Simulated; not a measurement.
Ideal-gas functions of CH₃BFI, SMILES `CB(F)I` at 298.15 K and 1 bar, from a frequency run at PBE0-D4/def2-TZVP.

Molar mass 171.75 g/mol, point group C1 (symmetry number 1), electronic degeneracy 1, moments of inertia 57.798, 245.137, 299.862 u Å². Harmonic wavenumbers (cm⁻¹, unscaled): 30, 231, 286, 405, 506, 841, 861, 1048, 1308, 1364, 1442, 1454, 3050, 3119, 3145.

Use S(trans) = R[1.5 ln M + 2.5 ln T − 1.1517]; rotational temperatures θ = 24.2544 K / I; S(rot) = R[ln(√π/σ · √(T³/θAθBθC)) + 1.5]; for each mode x = 1.438777 ν̃/T, S = R[x/(eˣ − 1) − ln(1 − e⁻ˣ)] and H = RT x/(eˣ − 1); 1 cm⁻¹ = 0.0119627 kJ/mol; R = 8.31446 J/(mol·K).

Task: By hand: the entropy, in J/(mol·K).

Result: Translation 173.0. Rotation: θ = 0.4196, 0.0989, 0.0809 K, giving 112.0. Vibration, mode by mode: 24.39, 7.83, 6.27, 3.95, 2.69, 0.74, 0.68, 0.32, 0.11, 0.09, 0.06, 0.06, 0.00, 0.00, 0.00, in all 47.2. Electronic 0.0. Sum 332.2 J/(mol·K).

Task: By hand: H − E and G − E in kJ/mol, counted from the electronic energy.

Result: Zero-point energy ½ × 19090 × 0.0119627 = 114.2; thermal vibration 6.7; translation, rotation and pV give 4 RT = 9.9. H − E = 130.8 kJ/mol, and G − E = 130.8 − 298.15 × 332.2/1000 = 31.8 kJ/mol.

Vibration gives 14 % of the entropy, 24.4 J/(mol·K) of it from the mode under 150 cm⁻¹: soft modes count most, and the harmonic formula is weakest for them. The sum counts one conformer and one mirror image; others add a mixing term.

Wall-clock times of runs on this molecule (7 atoms): PBE0-D4/def2-TZVP relaxation, 2.2 min; PBE0-D4/def2-TZVP vibrational analysis, 2.4 min. They ran on 2 threads (processor not recorded). The program was a development build.
